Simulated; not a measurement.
All-electron atom: Ts in [Rn] 5f14 6d9 7s2 7p6 (a chosen configuration; the ground configuration is not known). Method: scalar-relativistic Kohn-Sham, LDA (Slater exchange, Perdew-Wang correlation), spin-polarised, spherical densities, point nucleus; open shells are filled with parallel spins first (spin-orbit coupling, left out, can overturn this in heavy ions); computed with a radial shooting solver on a logarithmic mesh with Libxc functionals.

Local quantities along the radius. ELF = 1/(1 + alpha^2) is the electron localisation function; alpha = (tau - tau_W)/tau_unif compares the Pauli kinetic energy density with that of the uniform gas (summed over spins); 4 pi r^2 rho is in e/bohr; r v_xc is r times the local exchange-correlation potential of spin up (hartree bohr); s = |grad rho|/(2 (3 pi^2)^(1/3) rho^(4/3)) is the reduced gradient. tau is taken from the large components.

| r (bohr) | ELF | alpha | 4 pi r^2 rho | r v_xc | s |
|---|---|---|---|---|---|
| 0.0005044 | 1.000 | 0.008514 | 53.85 | -0.1274 | 1.360 |
| 0.0005872 | 1.000 | 0.009720 | 61.76 | -0.1403 | 1.259 |
| 0.000689 | 1.000 | 0.01125 | 71.08 | -0.1551 | 1.166 |
| 0.0008086 | 1.000 | 0.01312 | 81.43 | -0.1712 | 1.085 |
| 0.0009489 | 1.000 | 0.01545 | 92.81 | -0.1887 | 1.014 |
| 0.001105 | 1.000 | 0.01822 | 104.5 | -0.2065 | 0.9575 |
| 0.001296 | 1.000 | 0.02194 | 117.5 | -0.2265 | 0.9070 |
| 0.001521 | 0.999 | 0.02680 | 131.1 | -0.2478 | 0.8657 |
| 0.001785 | 0.999 | 0.03328 | 144.8 | -0.2702 | 0.8331 |
| 0.002078 | 0.998 | 0.04161 | 157.5 | -0.2924 | 0.8099 |
| 0.002439 | 0.997 | 0.05375 | 169.8 | -0.3163 | 0.7936 |
| 0.002862 | 0.995 | 0.07114 | 180.3 | -0.3404 | 0.7853 |
| 0.003332 | 0.991 | 0.09520 | 187.9 | -0.3631 | 0.7846 |
| 0.00391 | 0.983 | 0.1331 | 192.5 | -0.3861 | 0.7909 |
| 0.004588 | 0.965 | 0.1918 | 193.0 | -0.4077 | 0.8031 |
| 0.005385 | 0.925 | 0.2843 | 189.3 | -0.4274 | 0.8180 |
| 0.006268 | 0.850 | 0.4208 | 182.2 | -0.4440 | 0.8286 |
| 0.007356 | 0.711 | 0.6369 | 172.4 | -0.4599 | 0.8245 |
| 0.008633 | 0.535 | 0.9316 | 162.5 | -0.4758 | 0.7869 |
| 0.01013 | 0.392 | 1.245 | 155.7 | -0.4950 | 0.6981 |
| 0.01179 | 0.331 | 1.421 | 155.3 | -0.5204 | 0.5691 |
| 0.01384 | 0.353 | 1.354 | 163.8 | -0.5590 | 0.4243 |
| 0.01624 | 0.455 | 1.094 | 182.0 | -0.6109 | 0.3227 |
| 0.01906 | 0.597 | 0.8211 | 206.9 | -0.6726 | 0.2873 |
| 0.02219 | 0.706 | 0.6452 | 230.6 | -0.7339 | 0.3045 |
| 0.02604 | 0.759 | 0.5643 | 247.1 | -0.7925 | 0.3551 |
| 0.03056 | 0.741 | 0.5908 | 248.1 | -0.8375 | 0.4199 |
| 0.03557 | 0.647 | 0.7379 | 234.0 | -0.8646 | 0.4727 |
| 0.04174 | 0.480 | 1.042 | 211.7 | -0.8828 | 0.4777 |
| 0.04899 | 0.357 | 1.342 | 196.9 | -0.9098 | 0.3866 |
| 0.05749 | 0.380 | 1.278 | 202.2 | -0.9688 | 0.2488 |
| 0.06692 | 0.520 | 0.9600 | 224.0 | -1.055 | 0.1910 |
| 0.07853 | 0.661 | 0.7168 | 246.5 | -1.150 | 0.2310 |
| 0.09216 | 0.686 | 0.6764 | 245.5 | -1.212 | 0.3222 |
| 0.1082 | 0.570 | 0.8688 | 216.6 | -1.228 | 0.4025 |
| 0.1259 | 0.393 | 1.243 | 184.1 | -1.226 | 0.3810 |
| 0.1478 | 0.361 | 1.330 | 173.2 | -1.269 | 0.2324 |
| 0.1734 | 0.531 | 0.9405 | 187.8 | -1.377 | 0.1635 |
| 0.2019 | 0.676 | 0.6929 | 196.9 | -1.473 | 0.2351 |
| 0.2369 | 0.676 | 0.6919 | 173.9 | -1.494 | 0.3743 |
| 0.278 | 0.499 | 1.002 | 126.9 | -1.424 | 0.4946 |
| 0.3262 | 0.306 | 1.505 | 91.15 | -1.351 | 0.4206 |
| 0.3798 | 0.384 | 1.267 | 83.11 | -1.383 | 0.2246 |
| 0.4457 | 0.597 | 0.8217 | 86.40 | -1.482 | 0.2146 |
| 0.523 | 0.640 | 0.7506 | 80.57 | -1.531 | 0.3229 |
| 0.6137 | 0.551 | 0.9022 | 63.72 | -1.501 | 0.4255 |
| 0.7145 | 0.458 | 1.088 | 47.26 | -1.439 | 0.4620 |
| 0.8384 | 0.455 | 1.095 | 35.26 | -1.391 | 0.4469 |
| 0.9839 | 0.519 | 0.9628 | 27.18 | -1.364 | 0.4591 |
| 1.155 | 0.537 | 0.9292 | 20.37 | -1.326 | 0.5217 |
| 1.344 | 0.488 | 1.024 | 14.75 | -1.269 | 0.5889 |
| 1.577 | 0.436 | 1.137 | 10.27 | -1.201 | 0.6277 |
| 1.851 | 0.450 | 1.106 | 7.299 | -1.142 | 0.6379 |
| 2.155 | 0.526 | 0.9499 | 5.378 | -1.095 | 0.6676 |
| 2.529 | 0.615 | 0.7919 | 3.815 | -1.043 | 0.7640 |
| 2.968 | 0.654 | 0.7267 | 2.510 | -0.9745 | 0.9526 |
| 3.483 | 0.620 | 0.7823 | 1.465 | -0.8800 | 1.270 |
| 4.054 | 0.507 | 0.9871 | 0.7604 | -0.7668 | 1.764 |
| 4.758 | 0.309 | 1.495 | 0.3181 | -0.6297 | 2.647 |
| 5.583 | 0.121 | 2.697 | 0.1072 | -0.4855 | 4.252 |
| 6.552 | 0.029 | 5.832 | 0.02822 | -0.3474 | 7.375 |
| 7.628 | 0.005 | 14.52 | 0.006130 | -0.2328 | 13.49 |
| 8.951 | 0.000 | 46.63 | 0.0009049 | -0.1379 | 28.10 |

On this mesh the ELF has minima near r = 0.012, 0.049, 0.15, 0.33, 0.84, 1.6 bohr, which separate the shells, and maxima near 0.026 (0.76), 0.092 (0.69), 0.24 (0.68), 0.52 (0.64), 1.2 (0.54), 3.0 (0.65).

Time and hardware: the run behind this took 0.5 s (wall time) on one thread (processor not recorded).
